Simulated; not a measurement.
Input (B3LYP-D3(BJ)/def2-TZVP):

Input:
```yaml
crystal:
  periodic: [false, false, false]
  atoms:
    - {symbol: Nb, position_ang: [0.15583820, -0.19013872, -0.48868737]}
    - {symbol: O, position_ang: [-1.22341540, -1.04353666, 0.07785285]}
    - {symbol: O, position_ang: [-0.28332399, 1.46729630, -0.59653982]}
    - {symbol: F, position_ang: [1.34647476, -0.24161178, 0.97903917]}
basis:
  gaussian:
    orbitals: def2-TZVP
hamiltonian:
  xc: b3lyp
  dispersion: d3bj
relax: {f_tol: 0.002, max_steps: 150}
```

End of the output:

```
reference -8368.70500318 eV, -307.5442363549 hartree; 19, 19 occupied and 114, 114 virtual orbitals, 829 factors
relax step   6: F+E_penalty+E_count = -8368.82670141 eV  Δ(F+E_penalty+E_count) = -2.285e-7 eV  max|allowed force component| = 1.068e-4 eV/Å  Δτ_max = 0.0001 Å  (24 SCF iters, accepted)
integrals: 0.05 GiB planned
829 factors; their error is unknown
mean field: 0.43 GiB planned
mean field evaluation 64: about -8368.7047 eV, gradient 1.5e-1 eV
mean field -8368.70473508 eV, -307.5442265023 hartree, gradient 2.1e-5 eV, S^2 0.000000; 1 other end points of the search recorded, 0 dependent functions left out
the calculation of the forces begins
reference -8368.70500318 eV, -307.5442363549 hartree; 19, 19 occupied and 114, 114 virtual orbitals, 829 factors
Total energy: -8368.82696951 eV, -307.5487185350 hartree
Atom 0 at     0.137858    -0.144771    -0.344923 Å, force     0.000054     0.000008     0.000107 eV/Å
Atom 1 at    -1.284786    -1.045787    -0.004625 Å, force     0.000021     0.000018    -0.000016 eV/Å
Atom 2 at    -0.342835     1.470137    -0.680416 Å, force     0.000002    -0.000031    -0.000002 eV/Å
Atom 3 at     1.485336    -0.287570     1.001629 Å, force    -0.000077     0.000005    -0.000089 eV/Å
Dipole moment:     0.586195    -0.415986    -0.731619 e Å
```
